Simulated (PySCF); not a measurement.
Screening by computed properties: pick the candidate that meets the target.

All species are isolated and taken at one optimised geometry, non-relativistic unless stated; the electronic structure was computed with PySCF and density fitting.

The conformers computed, where there is a choice (atom-mapped SMILES and torsion angles):
- `[CH3:1][C@@H:2]1[CH2:3][C@:4]12[CH2:5][C@@H:6]2[S:7][SiH3:8]`: C5–C6–S7–Si8 -159°
- `[CH3:1][O:2][CH2:3][C:4]([F:5])([F:6])[S:7](=[O:8])(=[O:9])[Cl:10]`: C1–O2–C3–C4 180°, O2–C3–C4–F5 -63°, C3–C4–S7–O8 -65°
- `[CH3:1][O:2][SiH:3]([O:4][CH3:5])[C:6]([CH3:7])=[O:8]`: C1–O2–Si3–O4 -167°, O2–Si3–O4–C5 -60°, O2–Si3–C6–C7 -128°

Problem. Wanted: smallest rotational constant below 0.84 GHz (GFN2-xTB) and HOMO energy above -7 eV (PBE0/pcSseg-1), at GFN2-xTB geometries. Which candidate meets both?
A. `C[C@@H]1C[C@]12C[C@@H]2S[SiH3]`
B. `CC([SiH](OC)OC)=O`
C. `COCC(F)(F)S(=O)(=O)Cl`
D. `c1ccpcc1`

Solution. A. Computed values:
| species | smallest rotational constant | HOMO energy |
| --- | --- | --- |
| COCC(F)(F)S(=O)(=O)Cl | 0.572 GHz | -8.41 eV |
| C[C@@H]1C[C@]12C[C@@H]2S[SiH3] | 0.784 GHz | -6.68 eV |
| CC([SiH](OC)OC)=O | 0.903 GHz | -6.56 eV |
| c1ccpcc1 | 2.100 GHz | -7.20 eV |

Cost: 4 timed runs behind this (PBE0/pcSseg-1 NMR shielding; inputs of 11 to 20 atoms) needed 11 s to 1.8 min of wall time each, on one thread of Arm Neoverse N1 (where recorded). Some hosts were shared with other jobs, which can slow a run.
